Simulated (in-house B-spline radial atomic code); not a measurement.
Whole-atom quantities along the 22-electron series, configuration [Ar] 3d4. Computed with a B-spline radial code for spherical atoms: non-relativistic Hartree-Fock, average of the configuration, point nuclei.

This level leaves out relativity, spin-orbit splitting included, which matters for heavy ions.

```
  ion    Z  E/Z² (Eh)  Σ<r²> (bohr²)  n(0)/Z³ (bohr⁻³)  Lamb diamagnetic shielding (ppm)  repulsion over attraction
Ra66+   88     -2.396        0.37403           0.71835                           7887.38                    0.05099
Ac67+   89    -2.3989        0.36458           0.71858                           7982.06                   0.050444
Th68+   90    -2.4017        0.35547            0.7188                           8076.73                    0.04991
Pa69+   91    -2.4045        0.34671           0.71901                            8171.4                   0.049386
 U70+   92    -2.4072        0.33826           0.71923                           8266.08                   0.048874
Np71+   93    -2.4099        0.33012           0.71944                           8360.75                   0.048372
Pu72+   94    -2.4125        0.32228           0.71964                           8455.43                    0.04788
Am73+   95     -2.415        0.31471           0.71984                            8550.1                   0.047398
Cm74+   96    -2.4175         0.3074           0.72004                           8644.77                   0.046925
Bk75+   97      -2.42        0.30034           0.72023                           8739.45                   0.046462
Cf76+   98    -2.4224        0.29353           0.72042                           8834.12                   0.046008
Es77+   99    -2.4247        0.28695            0.7206                           8928.79                   0.045562
Fm78+  100    -2.4271        0.28058           0.72078                           9023.47                   0.045125
Md79+  101    -2.4293        0.27443           0.72096                           9118.14                   0.044696
No80+  102    -2.4316        0.26847           0.72114                           9212.81                   0.044276
Lr81+  103    -2.4337        0.26271           0.72131                           9307.48                   0.043863
Rf82+  104    -2.4359        0.25713           0.72148                           9402.16                   0.043457
Db83+  105     -2.438        0.25173           0.72164                           9496.83                   0.043059
```

With what power of Z does the column «Σ<r²> (bohr²)» change over this range?

A fit of the logarithm of its size against log Z from Z = 88 to 105 has slope -2.24. Unscreened non-relativistic hydrogenic orbitals would give -2.

Time and hardware: 18 timed runs behind this needed 0.03 to 0.05 s of wall time each (median 0.05 s), on one thread (processor not recorded).
